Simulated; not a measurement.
The gradient vanishes at this geometry of WO2(OH)2.

```xyz
7

W     -0.2305     0.0000    -0.3471
O     -0.4673     0.0000     1.5273
H     -1.2686     0.0000     2.0722
O      1.5979     0.0000    -0.8708
H      2.3867     0.0000    -0.3081
O     -1.0090     1.3773    -1.0368
O     -1.0090    -1.3773    -1.0368
```
Charge 0, spin multiplicity 1.

Task: Is this stationary point a minimum or a saddle point for PBE/def2-TZVP with def2 ECPs, restricted? Give the evidence from the Hessian.

Result: Saddle of order 2, 377i, 217i cm⁻¹. Modes (cm⁻¹): 377i, 217i, 180, 228, 256, 266, 344, 444, 545, 709, 727, 955 (the lowest ones). The lowest imaginary mode moves mainly H5. Stepping along it and relaxing lowers the energy by 0.194 eV: the bonds are kept, in a shape that is tetrahedral (that point against this one: sorted bond angles differing by up to 9°; H–O–W–O torsions 14/108/133° against 0/58/122/180°), and the point group is then Cs (minimum). Another start of this set ends 0.021 eV lower than the final point (tetrahedral; that end against this one: another conformation or arrangement; C2). Spin–orbit coupling is left out, which matters for heavy atoms.
